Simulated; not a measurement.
Species: Te II. Configuration: [Kr] 4d10 5s2 5p3. All-electron calculation, scalar-relativistic Kohn-Sham, AM05, spin-unpolarised, spherical densities, finite nucleus; Fermi nuclear charge, rms radius 4.7423 fm. Program: a radial shooting solver on a logarithmic mesh with Libxc functionals.

Radial electron density D(r) = 4 pi r^2 rho(r):

r (bohr),D(r) (e/bohr)
0.003024,11.37
0.003492,14.14
0.004033,17.44
0.004658,21.33
0.005379,25.83
0.006212,30.92
0.007175,36.53
0.008286,42.50
0.009569,48.60
0.01105,54.49
0.01276,59.75
0.01474,63.92
0.01702,66.56
0.01966,67.40
0.0227,66.43
0.02622,64.05
0.03004,61.30
0.03469,59.02
0.04007,58.71
0.04627,61.39
0.05344,67.19
0.06172,74.98
0.07127,82.41
0.08231,86.63
0.09506,85.55
0.1098,79.18
0.1268,70.20
0.1464,63.00
0.1691,61.23
0.1953,65.14
0.2255,70.76
0.2605,72.05
0.2984,65.68
0.3447,51.93
0.398,36.59
0.4597,26.06
0.5309,22.96
0.6131,24.79
0.7081,26.66
0.8177,25.22
0.9444,20.48
1.091,14.57
1.26,9.595
1.455,6.387
1.68,4.639
1.94,3.638
2.241,2.839
2.588,2.044
2.965,1.337
3.424,0.7393
3.954,0.3475
4.567,0.1369
5.274,0.04433
6.091,0.01150
7.034,0.002312
8.124,0.0003463

D(r) has 4 maxima, at r = 0.0195, 0.0864, 0.248, 0.719 bohr, and minima at 0.0379, 0.164, 0.531 bohr, inside which lie 1.98, 11.18, 29.02 electrons.

Cost: the calculation behind this took 0.17 s (wall time) on one thread (processor not recorded).
